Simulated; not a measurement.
`[SiH3]P[SiH3]` + `CO[SiH](Cl)Cl` → `CO[Si]([SiH3])(Cl)Cl` + `[SiH3]P`  (formal exchange of groups at the Si–P bond)

Program: an electronic-structure code. Geometries: PBE0-D4/def2-TZVP. ΔE: electronic, gas phase. CCSD(T)/CBS is the MP2 limit (def2-TZVPP, def2-QZVPP) plus CCSD(T) − MP2 in def2-TZVPP, frozen cores. This one scheme is used for every species. DFT in def2-TZVPP. B3LYP here is the variant with VWN-RPA as its local correlation; programs differ in this. HSE06 is defined as in plane-wave codes. One conformer a species, not always the lowest.

| level | ΔE (kJ/mol) | difference from CCSD(T)/CBS |
| --- | --- | --- |
| B3LYP-D4 | 22.5 | -6.6 |
| HSE06-D4 | 24.9 | -4.2 |
| BHLYP-D4 | 26.1 | -3.0 |
| CAM-B3LYP-D4 | 23.2 | -5.9 |
| BLYP | 20.0 | -9.1 |
| r2SCAN | 27.8 | -1.3 |
| PBE0 | 25.6 | -3.5 |
| CCSD/def2-TZVPP | 27.5 | -1.6 |
| CCSD(T)/def2-TZVPP | 27.8 | -1.3 |
| SCS-MP2/def2-QZVPP | 33.2 | 4.1 |
| CCSD(T)/CBS | 29.1 | 0 |

Largest T1 diagnostic among the species: 0.013.

From PBE to PBE0 (25 % exact exchange), in def2-TZVPP and without D4, ΔE moves by +3.8 kJ/mol. Leaving LDA and LC-ωPBE aside and taking each functional with its dispersion term where it has one, the values, not all of them listed here, spread over 11.3 kJ/mol, from BLYP-D4 to PBE-QIDH. At CCSD(T), def2-SVP lies −4.8 kJ/mol from the extrapolated value and def2-TZVPP −1.3 kJ/mol.

CCSD(T)/CBS has its own doubt, a few kJ/mol and more with outer-core shells, so smaller differences from it don't rank the levels.

Wall-clock times of runs on species here (7 to 12 atoms): BLYP-D4/def2-TZVPP single point (4 runs), 1.9 to 11 s each; PBE0-D4/def2-TZVP vibrational analysis (3 runs), 87 s to 3 min each. They ran on 2 to 4 threads of Arm Neoverse V1 (where recorded). Some hosts were shared, so the times are rough. The program was a development build.
